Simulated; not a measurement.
All-electron atom: N in 2s2 2p3 3d2 (not the ground configuration).

Calculated with a radial shooting solver on a logarithmic mesh with Libxc functionals: scalar-relativistic Kohn-Sham, PBE, spin-polarised, spherical densities, finite nucleus; open shells are filled with parallel spins first; Fermi nuclear charge, rms radius 2.5582 fm.

Energy parts (hartree):
part                     energy
total                 -21.47900
kinetic                21.37077
electron-nucleus      -53.57140
Hartree                14.41322
exchange-correlation   -3.69159

Orbitals (lengths in bohr, moments of r in powers of bohr; <r^-3> diverges for s and p1/2; r(max) is where P^2 peaks):
orbital,occ.,eigenvalue (hartree),<r^2>,r(max),<r^4>,<r^-3>
2s up,1,-1.84932,1.221,0.8274,2.692,-
2s down,1,-1.61510,1.320,0.8452,3.204,-
2p up,3,-1.53444,0.9846,0.6585,2.076,9.400
3d up,2,-0.04722,41.00,4.965,3058,0.02252

The highest occupied level is 3d up at -1.285 eV. Summed over all electrons, <r^2> = 87.49 bohr^2, which gives a Langevin (diamagnetic) susceptibility term of -69.3 x 10^-6 cm^3/mol. The density falls to 0.001 e/bohr^3 at r = 5.27 bohr.

Empty levels of this run are not shown, since the potential may be unsettled where no density lies.

The calculation behind this took 0.49 s of wall time on one thread of Arm Neoverse V2. The host was shared with other jobs, which can slow a run.
